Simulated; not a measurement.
The numbers below are computed, except where a source is named.
Effect of the nuclear size on neutral darmstadtium, [Rn] 5f14 6d9 7s1. Level of theory: Dirac Kohn-Sham, PBE, spin-unpolarised, spherical densities, finite nucleus; open shells fill j = l - 1/2 first; Fermi nuclear charge, rms radius 6.05 fm (a radial shooting solver on a logarithmic mesh with Libxc functionals). The rms radius is varied about that value; shifts are against it.

rms radius (fm)  total energy shift (eV)  density at nucleus (e/bohr^3)  1s1/2 shift (meV)  2s1/2 shift (meV)  6s1/2 shift (meV)  6p1/2 shift (meV)  7s1/2 shift (meV)  6d5/2 shift (meV)  7p1/2 (empty) shift (meV)
5.4167                              -436                      3.218e+07            -157000             -32700               -157              -21.0              -16.3               2.94                     -0.557
5.798                               -175                       3.03e+07             -63100             -13100              -63.0              -8.44              -6.53               1.18                     -0.225
6.0522                                 0                      2.917e+07              0.000              0.000              0.000              0.000              0.000              0.000                      0.000
6.6151                               391                      2.696e+07             141000              29200                140               18.9               14.5              -2.64                      0.505
7.0871                               723                      2.536e+07             260000              53900                259               35.0               26.8              -4.87                      0.936

Slopes of the eigenvalues against <r^2> in GHz/fm^2, as finite differences over the two radii next to the reference (eigenvalue slopes, not the field-shift constants of lines): 1s1/2 4860000, 2s1/2 1010000, 6s1/2 4850, 6p1/2 652, 7s1/2 502, 6d5/2 -91.1, 7p1/2 (empty) 17.4.

Time and hardware: 5 timed runs behind this took 0.19 s of wall time each, on one thread (processor not recorded).
